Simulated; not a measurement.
All-electron atom: Np+ in [Rn] 5f5 7s1 (not the ground configuration).

Method: Dirac Kohn-Sham, LDA (Slater exchange, Perdew-Wang correlation), spin-unpolarised, spherical densities, finite nucleus; open shells fill j = l - 1/2 first; Fermi nuclear charge, rms radius 5.7436 fm; computed with a radial shooting solver on a logarithmic mesh with Libxc functionals.

Energy parts (eV):
total: -784926.90
kinetic: 965099.56
electron-nucleus: -2029406.22
Hartree: 292269.89
exchange-correlation: -12890.13

Orbitals (lengths in bohr, moments of r in powers of bohr; <r^-3> diverges for s and p1/2; r(90%) holds 90 % of the orbital's charge):
| orbital | occ. | eigenvalue (eV) | <r^4> | <r^-3> | <r^2> | r(90%) |
|---|---|---|---|---|---|---|
| 1s1/2 | 2 | -118650.1 | 1.857e-07 | - | 0.0002545 | 0.0249 |
| 2s1/2 | 2 | -22256.07 | 0.00002505 | - | 0.003741 | 0.0881 |
| 2p1/2 | 2 | -21499.13 | 0.00001424 | - | 0.002567 | 0.0762 |
| 2p3/2 | 4 | -17464.65 | 0.00002736 | 36730 | 0.003730 | 0.0899 |
| 3s1/2 | 2 | -5639.517 | 0.0008906 | - | 0.02420 | 0.214 |
| 3p1/2 | 2 | -5288.694 | 0.0007518 | - | 0.02169 | 0.206 |
| 3p3/2 | 4 | -4356.658 | 0.001210 | 9149 | 0.02780 | 0.232 |
| 3d3/2 | 4 | -3791.702 | 0.0007631 | 1631 | 0.02082 | 0.207 |
| 3d5/2 | 6 | -3603.496 | 0.0008741 | 1247 | 0.02244 | 0.214 |
| 4s1/2 | 2 | -1446.913 | 0.01800 | - | 0.1120 | 0.451 |
| 4p1/2 | 2 | -1287.240 | 0.01823 | - | 0.1114 | 0.454 |
| 4p3/2 | 4 | -1042.667 | 0.02810 | 2427 | 0.1389 | 0.505 |
| 4d3/2 | 4 | -785.8470 | 0.02929 | 407.1 | 0.1378 | 0.512 |
| 4d5/2 | 6 | -740.9842 | 0.03299 | 302.7 | 0.1465 | 0.528 |
| 4f5/2 | 6 | -402.9193 | 0.03453 | 75.22 | 0.1392 | 0.534 |
| 4f7/2 | 8 | -391.1171 | 0.03658 | 70.29 | 0.1435 | 0.542 |
| 5s1/2 | 2 | -325.1873 | 0.3207 | - | 0.4780 | 0.923 |
| 5p1/2 | 2 | -262.3613 | 0.3832 | - | 0.5179 | 0.967 |
| 5p3/2 | 4 | -203.4120 | 0.5992 | 582.2 | 0.6470 | 1.08 |
| 5d3/2 | 4 | -110.9933 | 1.018 | 80.68 | 0.8195 | 1.24 |
| 5d5/2 | 6 | -102.2687 | 1.166 | 59.03 | 0.8759 | 1.28 |
| 5f5/2 | 5 | -7.7006 | 21.00 | 5.961 | 2.823 | 2.48 |
| 5f7/2 | 0 | -6.8272 | 26.80 | 5.316 | 3.120 | 2.62 |
| 6s1/2 | 2 | -52.9101 | 8.090 | - | 2.366 | 2.07 |
| 6p1/2 | 2 | -34.9394 | 13.55 | - | 3.005 | 2.36 |
| 6p3/2 | 4 | -25.7338 | 24.72 | 85.98 | 4.031 | 2.74 |
| 7s1/2 | 1 | -9.0571 | 383.7 | - | 16.15 | 5.47 |

The highest occupied level is 5f5/2 at -7.701 eV. Summed over all electrons, <r^2> = 75.11 bohr^2, which gives a Langevin (diamagnetic) susceptibility term of -59.5 x 10^-6 cm^3/mol. The electron density at the nucleus is 6.725e+06 e/bohr^3. The density falls to 0.001 e/bohr^3 at r = 4.62 bohr.

Timing: the run behind this took 0.21 s of wall time on one thread (processor not recorded).
